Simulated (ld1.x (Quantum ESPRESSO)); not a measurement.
## Building the ultrasoft potential for iridium (Ir) (PBE, fully relativistic).

```
Element                 : Ir (Z = 77)
Generator               : ld1.x (Quantum ESPRESSO) 7.5
Type                    : ultrasoft
Functional              : PBE
Relativity              : fully relativistic
Frozen core             : [Kr] 4d10 4f14
Valence charge          : 17
Reference configuration : 5s2 5p6 5d7 6s2 6p0
Partial waves           : 5s (bound): rcut 1.30, rcutus 1.70 bohr; 6s (bound): rcut 1.30, rcutus 1.70 bohr; 5p (bound): rcut 1.50, rcutus 1.60 bohr; 6p (bound, empty): rcut 1.50, rcutus 1.60 bohr; 5d (bound): rcut 1.25, rcutus 1.55 bohr; 5d channel at -0.15 Ry: rcut 1.25, rcutus 1.55 bohr
Local potential         : all-electron potential smoothed inside 1.25 bohr (lloc = -1)
Core correction         : Bessel-smoothed model core inside 1.60 bohr
Augmentation charge     : built from norm-conserving waves at rcut, not smoothed further
```

Open shells are filled in proportion to 2j + 1 (rel_dist='average').

All-electron outer shells of the reference configuration (PBE, scalar-relativistic, ld1.x):

```
shell  level (eV)  outermost node (bohr)  outermost maximum (bohr)
   4d     -290.99                   0.21                      0.42
   5s      -97.99                   0.50                      0.89
   4f      -62.19                      –                      0.39
   5p      -54.70                   0.54                      1.01
   5d       -7.15                   0.59                      1.29
   6s       -6.33                   1.17                      2.38
   6p       -1.22                   1.39                      3.47
```

Is a potential produced?

No. ld1.x (Quantum ESPRESSO) 7.5 stopped with "run_pseudo: Errors in PS-KS equation": the pseudo-atom solver did not find the valence states with the expected number of nodes, which is the usual sign of a ghost state. Before that it printed "Warning: n=2, l=0 expected 1 nodes, found 2".

Run time: the run behind this lasted 1.1 s of wall time on one thread (processor not recorded).
